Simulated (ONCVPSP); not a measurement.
## Cu ONCV: all-electron and pseudo phase curves

Cu, optimised norm-conserving Vanderbilt (ONCV), made with ONCVPSP 4.0.1 (LDA (Perdew-Zunger), scalar-relativistic). Core [Ne], reference 3s2 3p6 3d10 4s0.75 4p0.25. Waves: 3s+4s: rc 1.25 bohr, ncon 4, nbas 8, qcut 12.3 1/bohr, 3 projectors, debl 2 Ha; 3p+4p: rc 1.35 bohr, ncon 5, nbas 9, qcut 8.7 1/bohr, 2 projectors; 3d: rc 1.35 bohr, ncon 4, nbas 8, qcut 11.9 1/bohr, 2 projectors, debl 1.7 Ha. Local part: polynomial inside 0.80 bohr (lpopt 5, dvloc0 0 Ha). Core correction: Teter function fitted to the true core (icmod 2), fcfact 0.6.

The phase is arctan(r·R′/R) of the radial function R(r), unwrapped; energies in Ha, scanned from -6 to 5 Ha. A pole is an energy at which the radial function vanishes at the test radius. The pseudo phase is shifted by a multiple of π to meet the all-electron one at the reference energy, and phase errors are pseudo minus all-electron; the curves can meet again beyond the range given. Levels narrower than the energy grid can be missing from the lists of poles.

**Question.** For each channel, where are the poles, and over which energies does the pseudopotential scatter like the atom?

**Answer.**

```json
{"channel": "s", "radius (bohr)": "1.27", "reference energy (Ha)": "-0.19", "poles, all-electron": "-3.68", "poles, pseudo": "-3.68", "unbroken range about the reference energy with phases within 0.05 rad": "the whole range", "phase error 1 Ha above the reference energy (rad)": "+0.000"}
{"channel": "p", "radius (bohr)": "1.37", "reference energy (Ha)": "-0.04", "poles, all-electron": "-2.24", "poles, pseudo": "-2.24", "unbroken range about the reference energy with phases within 0.05 rad": "the whole range", "phase error 1 Ha above the reference energy (rad)": "+0.000"}
{"channel": "d", "radius (bohr)": "1.37", "reference energy (Ha)": "-0.22", "poles, all-electron": "0.48", "poles, pseudo": "0.48", "unbroken range about the reference energy with phases within 0.05 rad": "the whole range", "phase error 1 Ha above the reference energy (rad)": "+0.000"}
```

Phases in the s channel:

| E (Ha) | all-electron | pseudo |
| --- | --- | --- |
| -5.96 | 1.016 | 1.016 |
| -5.40 | 0.739 | 0.739 |
| -4.84 | -0.275 | -0.275 |
| -4.28 | -1.278 | -1.278 |
| -3.72 | -1.558 | -1.558 |
| -3.16 | -1.682 | -1.682 |
| -2.60 | -1.762 | -1.762 |
| -2.04 | -1.830 | -1.830 |
| -1.48 | -1.897 | -1.897 |
| -0.92 | -1.974 | -1.974 |
| -0.36 | -2.072 | -2.072 |
| 0.20 | -2.208 | -2.208 |
| 0.76 | -2.414 | -2.414 |
| 1.32 | -2.737 | -2.737 |
| 1.88 | -3.191 | -3.191 |
| 2.44 | -3.646 | -3.646 |
| 3.00 | -3.972 | -3.972 |
| 3.56 | -4.178 | -4.178 |
| 4.12 | -4.311 | -4.311 |
| 4.68 | -4.401 | -4.401 |

Run time: the ONCVPSP run behind this needed 3.9 s of wall time on one thread (processor not recorded).
